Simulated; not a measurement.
Consider the formal exchange of groups at a C–C bond: `CC([SiH3])CCl` + `C#C[SiH3]` → `C#C[SiH2]CCl` + `CC[SiH3]`.

Isolated molecules relaxed with PBE0-D4/def2-TZVP; ΔE leaves out vibrations. CBS: MP2 limit from def2 TZ/QZ plus the TZ coupled-cluster correction, frozen cores. DFT in def2-TZVPP. B3LYP here is the variant with VWN-RPA as its local correlation; programs differ in this. One conformer a species, not always the lowest.

| level | ΔE (eV) |
| --- | --- |
| PBE | -0.28 |
| B3LYP | -0.30 |

Question: What does CCSD(T)/CBS give? (Best estimate.)

Answer: the program gave: -0.24 eV. The listed levels differ from it by -0.04, -0.06 eV.

Largest T1 diagnostic among the species: 0.013.

The D4 term adds +0.04 eV with B3LYP and +0.02 eV with PBE0; it sums over pairs of atoms, weighted by their polarisabilities, and B3LYP, whose exchange is more repulsive, gets the larger term. In def2-TZVPP, CCSD(T) changes the Hartree–Fock value by +0.07 eV (the triples alone add +0.02 eV) and MP2 changes it by +0.07 eV.

CCSD(T)/CBS has its own doubt, a few kJ/mol and more with outer-core shells, so smaller differences from it don't rank the levels.

Wall times of runs on species here (7 to 14 atoms): PBE0-D4/def2-TZVPP single point (4 runs), 0.85 to 3.8 s each; CCSD(T)/def2-TZVPP single point (4 runs), 6.5 s to 11 min each. They ran on 2 to 4 threads of AMD EPYC 7R13 or Arm Neoverse V2 (where recorded). Some hosts were shared, and the program was a development build.
